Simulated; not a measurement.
Q: Coulomb parameter of the 5d shell of the tungsten ion W+ in the model configuration [Xe] 4f14 5d3.5 6s1.5, as a second difference U = [E(n + 0.5) + E(n - 0.5) - 2 E(n)] / (0.5)^2 with all orbitals relaxed. "Bare": the charge of the atom changes with n. "Screened": the 6s shell takes up the change at fixed total charge, which measures U(5d,5d) + U(6s,6s) - 2 U(5d,6s). Method: scalar-relativistic Kohn-Sham, SCAN, spin-unpolarised, spherical densities, finite nucleus; meta-GGA in the generalised Kohn-Sham scheme; Fermi nuclear charge, rms radius 5.3658 fm; computed with a radial shooting solver on a logarithmic mesh with Libxc functionals. Estimate both.

A: U(bare) = 9.695 eV, U(screened by 6s) = 0.588 eV, against the Slater integral F0(5d,5d) = 12.829 eV with frozen orbitals.

Run times: 5 timed runs behind this took 0.18 to 0.19 s of wall time each (median 0.18 s), on one thread (processor not recorded).
